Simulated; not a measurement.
Program: an electronic-structure code. Geometries: PBE0-D4/def2-TZVP. ΔE: electronic, gas phase. CCSD(T)/CBS adds triple-zeta CCSD(T) − MP2 to the extrapolated MP2 energy (def2 sets, frozen cores). Functionals use def2-TZVPP. B3LYP here is the variant with VWN-RPA as its local correlation; programs differ in this. For Se outer-core shells are correlated without core-valence functions, which leaves a few kJ/mol of doubt a bond. Scalar relativity is left out up to krypton. One conformer a species, not always the lowest.

Reaction (formal exchange of groups at the Se–Si bond): `[SeH][SiH]1C[SiH2]1` + `[CH2]1[AlH][SiH2]1` → `[SeH][SiH]1[CH2][AlH]1` + `C1[SiH2][SiH2]1`

`[SeH][SiH]1C[SiH2]1`:

```xyz
10

Se    0.066   -2.672   -0.334
Si    0.565   -0.478   -0.607
C     0.194    0.685    0.840
Si   -1.114    1.008   -0.500
H     1.236   -2.943    0.516
H     1.831   -0.214   -1.332
H     0.915    1.478    1.027
H    -0.153    0.231    1.765
H    -2.498    0.586   -0.188
H    -1.042    2.318   -1.187
```

`[CH2]1[AlH][SiH2]1`:

Cartesian coordinates in Å:
```
C 0.206 0.703 -0.552
Al 1.176 -0.135 0.918
Si -0.916 -0.724 0.086
H -0.181 1.680 -0.234
H 0.465 0.752 -1.609
H 2.536 -0.053 1.720
H -0.999 -1.860 -0.873
H -2.286 -0.363 0.544
```

`[SeH][SiH]1[CH2][AlH]1`:

```xyz
9

Se   -1.308   -1.171    2.166
Si    0.325   -0.312    0.819
C     0.000    1.074   -0.441
Al    0.972   -0.318   -1.418
H    -2.038   -1.798    1.058
H     1.387    0.108    1.775
H     0.155    2.127   -0.216
H    -1.008    0.950   -0.877
H     1.515   -0.660   -2.865
```

`C1[SiH2][SiH2]1`:

Cartesian coordinates in Å:
```
C -0.554 0.438 0.692
Si 0.087 0.606 -1.086
Si 0.519 -1.085 0.330
H -0.174 1.148 1.424
H -1.621 0.272 0.819
H 1.066 1.691 -1.330
H -0.926 0.486 -2.161
H -0.194 -2.381 0.240
H 1.798 -1.176 1.072
```

| level | ΔE (kcal/mol) |
| --- | --- |
| PBE0-D4 | -1.2 |
| B3LYP | -1.6 |
| MP2/def2-QZVPP | -1.4 |
| MP2/CBS(def2) | -1.3 |

Task: What does CCSD(T)/CBS give? (An estimate is asked.)

Result: Computed: -1.2 kcal/mol. The listed levels differ from it by 0.0, -0.4, -0.2, -0.1 kcal/mol.

Largest T1 diagnostic among the species: 0.013.

CCSD(T)/CBS has its own doubt, a few kJ/mol and more with outer-core shells, so smaller differences from it don't rank the levels.

Wall-clock times of runs on species here (8 to 10 atoms): PBE0-D4/def2-TZVPP single point (4 runs), 2.2 to 4.2 s each on 2 to 4 threads; MP2/def2-QZVPP single point (4 runs), 14 to 29 s each on 2 to 4 threads; PBE0-D4/def2-TZVP relaxation (4 runs), 18 to 46 s each on 2 to 4 threads; CCSD(T)/def2-TZVPP single point (4 runs), 21 s to 3 min each on 2 to 4 threads; PBE0-D4/def2-TZVP vibrational analysis (2 runs), 73 to 74 s each on 2 threads. They ran on AMD EPYC 7B13 or Arm Neoverse V1. The hosts were shared, and the program was a development build.
